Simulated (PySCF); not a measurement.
Two species compared at the same levels of theory.

First species: C₅H₁₂FN.
SMILES: `CCN[C@@H](C)CF`

Second species: C3H8FN.
Geometry (GFN2-xTB, Å), atoms numbered from 1 in this order:
```
atom  x, y, z in Å
C1    -0.804    1.060   -0.153
C2    -0.011   -0.231   -0.389
N3    -0.655   -1.431    0.123
C4     1.372   -0.138    0.257
F5     2.129    0.825   -0.362
H6    -0.984    1.205    0.912
H7    -1.763    1.014   -0.665
H8    -0.248    1.913   -0.531
H9     0.130   -0.373   -1.467
H10   -0.827   -1.337    1.119
H11   -1.552   -1.565   -0.330
H12    1.906   -1.087    0.155
H13    1.302    0.144    1.313
```

Levels: PBE0/def2-SVPD for dipole moment, HOMO energy, LUMO energy, HOMO–LUMO gap, static isotropic polarisability and electronic spatial extent ⟨r²⟩ about the centre of nuclear charge; TDDFT PBE0/def2-SVPD for lowest singlet excitation; TDA PBE0/def2-SVPD for lowest triplet excitation (Tamm–Dancoff); GFN2-xTB for rotational constant A and rotational constant C. Geometries: GFN2-xTB. All species are isolated and taken at one optimised geometry, non-relativistic unless stated; the electronic structure was computed with PySCF and density fitting.

Dipoles, sizes and rotational constants follow the conformer. The torsions of the flexible species, by atom-mapped SMILES:
- `[CH3:1][CH2:2][NH:3][C@@H:4]([CH3:5])[CH2:6][F:7]`: C1–C2–N3–C4 178°, C2–N3–C4–C5 75°, N3–C4–C6–F7 169°
- `[CH3:1][C@H:2]([NH2:3])[CH2:4][F:5]`: C1–C2–C4–F5 -66°, H–N3–C2–C1 -58°, H–N3–C2–C1 61°

| property | column X | column Y |
| --- | --- | --- |
| dipole moment | 2.16 D | 2.14 D |
| HOMO energy | -7.21 eV | -6.61 eV |
| LUMO energy | 0.63 eV | 0.67 eV |
| HOMO–LUMO gap | 7.84 eV | 7.28 eV |
| lowest singlet excitation | 6.44 eV | 6.05 eV |
| lowest triplet excitation (Tamm–Dancoff) | 6.13 eV | 5.85 eV |
| static isotropic polarisability | 48.7 au | 72.7 au |
| electronic spatial extent ⟨r²⟩ about the centre of nuclear charge | 479 bohr² | 1146 bohr² |
| rotational constant A | 7.845 GHz | 5.854 GHz |
| rotational constant C | 2.692 GHz | 1.034 GHz |

(1) Which column belongs to which species?

(2) How does each property change from the first species to the second?

Results:

(1) Column X is the second species and column Y the first. The first has 19 atoms and 58 electrons, the second 13 and 42.

(2) dipole moment +0.02 D; HOMO energy -0.60 eV; LUMO energy -0.04 eV; HOMO–LUMO gap +0.56 eV; lowest singlet excitation +0.39 eV; lowest triplet excitation (Tamm–Dancoff) +0.28 eV; static isotropic polarisability -24.0 au; electronic spatial extent ⟨r²⟩ about the centre of nuclear charge -667 bohr²; rotational constant A +1.991 GHz; rotational constant C +1.658 GHz.

On the first: The vertical singlet–triplet gap S1 − T1 is 0.20 eV (TDDFT singlet less Tamm–Dancoff triplet; S1: HOMO→LUMO, weight 0.95; T1: HOMO→LUMO, weight 0.88). In wavenumbers S1 is 48800 cm⁻¹ (1 eV = 8065.54 cm⁻¹).

On the second: S1 lies 1.40 eV below the HOMO–LUMO gap; its leading configuration is HOMO→LUMO, weight 0.94. The dipole matches unit charges of opposite sign 0.45 Å apart (1 e·Å = 4.8032 D).

Of two timed runs behind this (TDDFT PBE0/def2-SVPD; inputs of 13 to 19 atoms), the shorter needed 17 s of wall time and the longer 54 s, on one thread (processor not recorded).
